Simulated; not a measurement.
A geometry optimisation was started from the structure below. Br3Ge (intended: SMILES [Br][Ge]([Br])[Br]), bond Ge2-Br3 stretched by 0.5 A.

```xyz
4

Br     2.1890    -0.6549    -0.1557
Ge     0.0749     0.0732     0.7657
Br    -1.9363    -1.6770    -0.4213
Br    -0.3275     2.2586    -0.1888
```
Charge 0, spin multiplicity 2.

Question: What does the optimisation end at, by PBE0/def2-TZVP, unrestricted?

Answer: After 6 energy evaluations the energy has fallen by 25.6 kcal/mol and the intended bonds are there. Against the start: Newly counted as bonds: Ge2–Br3 (2.92 → 2.31 Å). The end point (C3v): minimum.

Final geometry:
```xyz
4

Br     2.0660    -0.7114    -0.1199
Ge    -0.0264    -0.0163     0.5804
Br    -1.6379    -1.4181    -0.3083
Br    -0.4016     2.1457    -0.1523
```

At the end point <S²> = 0.75. Bonds are judged by distance (1.2 times the sum of covalent radii, 1.32 for bridging hydrogen, 1.5 where pieces are held stiffly; atoms across a flat four-ring of two O, N, S or halogen bridges, and doubly bridged s-block atoms, are not joined).
